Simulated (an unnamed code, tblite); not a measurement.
Cost and result up the ladder for B₂C₃ (the lowest singlet isomer of a short search) (5 atoms). Charge 0, multiplicity 1. Geometry: r2SCAN-D4/def2-SVP.

```xyz
5

B    -1.0629    0.1596    0.4717
B     0.4842   -0.2686    1.0349
C     1.4241   -0.3085   -0.0179
C    -1.0626    0.3766   -0.9234
C     0.2171    0.0409   -0.5653
```

The unnamed code on 2 threads of Arm Neoverse V1 on a shared host. Times are rough, summed over both states, and most runs start from the orbitals of an earlier one. ωB97X-V/def2-TZVP serves as the yardstick here, not as an exact answer. The other state is a triplet at its own geometry.

The xTB rows come from tblite. B3LYP takes the VWN-RPA correlation. HSE06 is defined as in plane-wave codes, on full-range PBE exchange. Correlated methods freeze 5 core orbitals. At PBE0-D4/def2-TZVP a broken-symmetry singlet of charge 0 lies 0.44 eV below the triplet, each at its own geometry. The structure comes from a short search, and lower isomers may exist.

Run but left out: HF/def2-TZVP, HF/def2-TZVPP, HF/def2-QZVPP, PBE0-D4/def2-TZVP, B2PLYP/def2-TZVP, PBE-QIDH/def2-TZVP (singlet: restricted singlet, unstable towards broken spin symmetry); MP2/def2-TZVP, MP2/def2-TZVPP, MP2/def2-QZVPP (triplet: a determinant that CCSD turns far, T1 0.063).

Correlated methods converge slowly with the basis.

xTB has no spin-polarisation term.

| level | functions | wall time |
| --- | --- | --- |
| GFN1-xTB | 20 | – |
| GFN2-xTB | 20 | – |
| LDA (SPW92)/def2-TZVP | 155 | 2.1 s |
| BLYP-D4/def2-TZVP | 155 | 4.4 s |
| PBE-D4/def2-TZVP (with forces) | 155 | 4.7 s |
| B3LYP-D4/def2-TZVP | 155 | 5.6 s |
| HSE06-D4/def2-TZVP | 155 | 6.1 s |
| RPA@PBE/def2-TZVP | 155 | 7 s |
| r2SCAN-D4/def2-TZVP | 155 | 10 s |
| CAM-B3LYP-D4/def2-TZVP | 155 | 10 s |
| B97M-V/def2-TZVP | 155 | 16 s |
| r2SCAN0-D4/def2-TZVP | 155 | 17 s |
| r2SCANh-D4/def2-TZVP | 155 | 17 s |
| ωB97X-V/def2-TZVP | 155 | 28 s |

Q: Estimate what each level gives for the triplet − singlet (eV).

A: 
```tsv
level	triplet − singlet (eV)	difference from ωB97X-V/def2-TZVP (eV)
GFN1-xTB	1.17	0.81
GFN2-xTB	0.85	0.49
LDA (SPW92)/def2-TZVP	0.93	0.57
BLYP-D4/def2-TZVP	0.62	0.26
PBE-D4/def2-TZVP (with forces)	0.66	0.30
B3LYP-D4/def2-TZVP	0.46	0.10
HSE06-D4/def2-TZVP	0.43	0.06
RPA@PBE/def2-TZVP	0.68	0.32
r2SCAN-D4/def2-TZVP	0.43	0.06
CAM-B3LYP-D4/def2-TZVP	0.38	0.01
B97M-V/def2-TZVP	0.39	0.02
r2SCAN0-D4/def2-TZVP	0.24	-0.12
r2SCANh-D4/def2-TZVP	0.35	-0.01
ωB97X-V/def2-TZVP	0.36	0.00
```
